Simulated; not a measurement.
Born–Oppenheimer molecular dynamics of H5NOSeSi (9 atoms, charge 0, multiplicity 1). It starts at the highest image of a converged band. Of that band: Neighbouring images differ by up to 1.5 eV, so the band resolves the path poorly. A vibrational analysis at the climbing image gives one clearly imaginary mode, 1324i cm⁻¹: a first-order saddle point.

Theory: RKS PBE/def2-SVP.

| Item | Value |
| --- | --- |
| ensemble | NVE (velocity Verlet) |
| time step | 0.5 fs |
| steps asked | 200 |
| starting velocities drawn for | 100 K |
| seed | 8019 |

First frame:

```xyz
9
Properties=species:S:1:pos:R:3
N -0.538 1.220 0.267
Si 0.385 -0.111 -0.728
O 1.566 -0.431 0.455
Se -1.078 -1.933 -0.947
H -0.113 1.642 1.106
H -1.566 1.250 0.281
H 0.027 1.455 -1.035
H 2.354 -0.870 0.085
H -0.949 -2.270 0.498
```

Q: What does the run give?

A: The run went to its last step.

| Item | Value |
| --- | --- |
| steps done | 200 |
| time covered | 100 fs |
| mean temperature over the second half | 736 K |
| spread of the potential energy over the second half | 15.5 meV per atom |
| mean potential energy of the second half above the start | -64.1 meV per atom |

The conserved energy stayed within 0.67 meV per atom of its start (net change 0.023 meV per atom), so the integration is sound. The system heated up, since it started high on the potential surface and ran downhill. A run of 0.1 ps of so small a system gives no equilibrium averages. The orbitals stay closed-shell, which can raise the energy where a bond breaks towards radicals; this wasn't checked here.

Q: What happens to the structure?

A: The step under study would form N1–H7 and break Si2–H7. These pairs go: N1–H7 1.44 → 1.01 Å, Si2–H7 1.64 → 3.88 Å. In the last frame they stand as after the step (other bonds may differ from the relaxed reactants and products). Also parted: N1–Si2 1.90 → 2.96 Å. It ends as H2OSeSi + H3N. Pairs count as bonded within 1.25 times the sum of covalent radii (0.12 Å more for H–H). The details hang on the random start.

Q: How do temperature and energy run in time?

A: 
```csv
time (fs),T (K),potential energy less start (eV),conserved less start (meV/atom)
0.0,100,0.000,0.00
3.0,79,0.019,0.04
6.0,157,-0.051,0.06
9.0,474,-0.338,0.02
12.0,756,-0.592,0.23
15.0,1186,-0.986,-0.38
18.0,857,-0.683,0.13
21.0,1336,-1.124,-0.61
24.0,1207,-1.004,-0.26
27.0,1056,-0.864,0.06
30.0,1142,-0.945,-0.21
33.0,959,-0.774,0.41
36.0,1071,-0.880,-0.15
39.0,792,-0.626,0.03
42.0,717,-0.556,0.18
45.0,1052,-0.864,-0.36
48.0,878,-0.703,0.03
51.0,945,-0.767,-0.29
54.0,1026,-0.842,-0.42
57.0,863,-0.692,-0.11
60.0,777,-0.615,-0.24
63.0,644,-0.493,-0.10
66.0,744,-0.584,-0.21
69.0,577,-0.432,-0.02
72.0,489,-0.352,-0.02
75.0,454,-0.321,0.00
78.0,553,-0.411,-0.03
81.0,729,-0.570,-0.16
84.0,648,-0.494,0.21
87.0,903,-0.729,-0.23
90.0,875,-0.702,-0.06
93.0,871,-0.700,-0.31
96.0,791,-0.629,-0.40
99.0,607,-0.458,0.07
```

The run took 5.5 min on 2 threads of Arm Neoverse V1, on a shared host, peak memory 0.16 GiB.
